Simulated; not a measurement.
Results of a calculation; reference values are marked as such.
Cr I, 24 electrons, occupied as [Ar] 3d5 4s1. Code: a radial shooting solver on a logarithmic mesh with Libxc functionals. Model: Dirac Kohn-Sham, LDA (Slater exchange, Perdew-Wang correlation), spin-unpolarised, spherical densities, point nucleus; open shells fill j = l - 1/2 first.

Normalised radial functions P(r) = r R(r) (large component), r in bohr:

```
   r/bohr * 3p3/2, o 4s1/2 (the largest magnitude, 1.08, reaches the edge; | marks zero, & curves that meet)
 0.008208                             *o
  0.01077                             *o
  0.01414                             |*o
  0.01871                             |*o
  0.02456                             | &
  0.03224                             | o*
  0.04231                             | o *
  0.05554                             | o   *
   0.0729                             |o       *
  0.09646                            o|          *
   0.1266                           o |             *
   0.1662                         o   |             *
   0.2181                         o   |           *
   0.2863                           o |    *
   0.3788                       *     |o
   0.4972            *                |   o
   0.6527    *                        |     o
   0.8567  *                          |    o
    1.124       *                     o
    1.488               *      o      |
    1.953                 o    *      |
    2.563              o           *  |
    3.365               o            *|
    4.416                   o         *
    5.843                       o     *
     7.67                           o *
    10.07                            o*
```

3p3/2: eigenvalue -44.961 eV, 1 radial node at r = 0.331 bohr, <r> = 0.970 bohr, 90 % of the charge inside 1.50 bohr. 4s1/2: eigenvalue -4.186 eV, 3 radial nodes at r = 0.0829, 0.352, 1.12 bohr, <r> = 3.40 bohr, 90 % of the charge inside 5.21 bohr.

The run behind this took 0.14 s (wall time) on one thread (processor not recorded).
